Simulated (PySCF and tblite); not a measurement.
Values are calculated unless marked as measured or tabulated.
5 regioisomers of C5H2BrNO:

```
isomer                                            SMILES
     A  [CH:1]#[C:2][c:3]1[n:4][cH:5][c:6]([Br:7])[o:8]1
     B  [CH:1]#[C:2][c:3]1[cH:4][n:5][c:6]([Br:7])[o:8]1
     C    [CH:1]#[C:2][c:3]1[n:4][cH:5][o:6][c:7]1[Br:8]
     D    [CH:1]#[C:2][c:3]1[o:4][cH:5][n:6][c:7]1[Br:8]
     E  [CH:1]#[C:2][c:3]1[cH:4][o:5][c:6]([Br:7])[n:8]1
```

Each isomer is a Boltzmann average at 298.15 K over at most 3 conformers: GFN2-xTB geometries, energies B3LYP/def2-SVP (IEF-PCM, water) (D3(BJ) added where defined), GIAO shieldings KT3/pcSseg-1 (IEF-PCM, water), GFN2-xTB thermal terms. Programs: PySCF with density fitting and tblite.

Problem. What shifts does each isomer give (ppm)?

Solution. 
A: ¹H (against TMS): 7.39 (H5, 1H), 3.66 (H1, 1H). ¹³C (against TMS): 140.7 (C3), 135.2 (C6), 127.8 (C5), 84.1 (C1), 69.1 (C2).

B: ¹H (against TMS): 7.72 (H4, 1H), 4.11 (H1, 1H). ¹³C (against TMS): 143.5 (C6), 135.5 (C4), 134.0 (C3), 91.0 (C1), 68.9 (C2).

C: ¹H (against TMS): 7.93 (H5, 1H), 3.69 (H1, 1H). ¹³C (against TMS): 146.7 (C5), 142.4 (C7), 119.3 (C3), 86.3 (C1), 70.8 (C2).

D: ¹H (against TMS): 7.84 (H5, 1H), 4.25 (H1, 1H). ¹³C (against TMS): 144.2 (C5), 138.9 (C7), 129.4 (C3), 93.4 (C1), 68.1 (C2).

E: ¹H (against TMS): 8.36 (H4, 1H), 3.51 (H1, 1H). ¹³C (against TMS): 148.0 (C4), 144.5 (C6), 121.5 (C3), 83.7 (C1), 71.2 (C2).

Spin–orbit effects of the heavy atoms on shieldings are missing. At a carbon that bears Br the missing effect is some 10 ppm, beside I tens of ppm. Shifts are unscaled: against experiment ¹³C can be off by 15 ppm or more and ¹H by 0.8 ppm.

Run time: the calculation behind this (10 atoms in its input) needed 5.6 min of wall time on one thread of Arm Neoverse N1, with a peak memory of 0.85 GiB. The host was shared, so the time is rough.
